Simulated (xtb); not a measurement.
pyridine (C₅H₅N), singlet, at a GFN2-xTB geometry; GFN2-xTB (xtb).

A correct input:

Here is a job for xtb.
```
$ xtb mol.xyz --gfn 2 --chrg 0 --uhf 0 --json

# file mol.xyz
11

N      0.00742982    -0.00202824     1.39890042
C     -0.00729504     0.00199145    -1.37352275
C      0.00593743     1.13226510     0.72050688
C      0.00169873    -1.13434967     0.71724306
C     -0.00577111    -1.19111707    -0.66858228
C     -0.00131259     1.19305082    -0.66514919
H     -0.01303551     0.00355852    -2.45435009
H      0.01080092     2.03373642     1.31980399
H      0.00318739    -2.03755505     1.31394154
H     -0.01026046    -2.14122739    -1.18042206
H     -0.00224565     2.14464139    -1.17425062
```

It converges to -16.15011 Eh.

Edit:
```diff
 11
-
```

Question: Predict the outcome of the edited job.

Answer: The XYZ file lacks its comment line. The program stops before any SCF cycle: `-1- Error: Atom number missmatch in xyz file`.

Edit:
```diff
-$ xtb mol.xyz --gfn 2 --chrg 0 --uhf 0 --json
+$ xtb mol.xyz --gfn 2 --chrg 0 --uhf 1 --json
```

Question: What happens when this is run?

Answer: --uhf was given the multiplicity, not the number of unpaired electrons. The program accepts it and gives the same energy as the correct input, -16.15011 Eh, so here the slip does no harm.

Edit:
```diff
-$ xtb mol.xyz --gfn 2 --chrg 0 --uhf 0 --json
+$ xtb mol.xyz --gfn 2 --json
+# file .CHRG
+1
+
```

Question: What happens when this is run?

Answer: A .CHRG file left from another job sets the charge, as no --chrg was typed. The run ends without an error, but with the wrong result: -15.64989 Eh against -16.15011 Eh for the correct input (313.9 kcal/mol). Signs: gap 3.72 eV in place of 3.21 eV; gradient norm 0.088 Eh/bohr in place of 0.000 Eh/bohr.

Edit:
```diff
-$ xtb mol.xyz --gfn 2 --chrg 0 --uhf 0 --json
+$ xtb mol.xyz --gfn 2 --chrg 0 --uhf 0 --iterations 3 --json
```

Question: What happens when this is run?

Answer: --iterations 3 is too few SCF cycles. The run doesn't converge: `-1- scf: Self consistent charge iterator did not converge`.

Edit:
```diff
 # file mol.xyz
-11
+12
 
 N      0.00742982    -0.00202824     1.39890042
 C     -0.00729504     0.00199145    -1.37352275
 C      0.00593743     1.13226510     0.72050688
 C      0.00169873    -1.13434967     0.71724306
+C      0.00169873    -1.13434967     0.71724306
```

Question: Predict the outcome of the edited job.

Answer: The line of atom 4 was pasted twice. The program stops before any SCF cycle: `-1- Found *very* short distance of  0.000E+00 for C4-C5`.
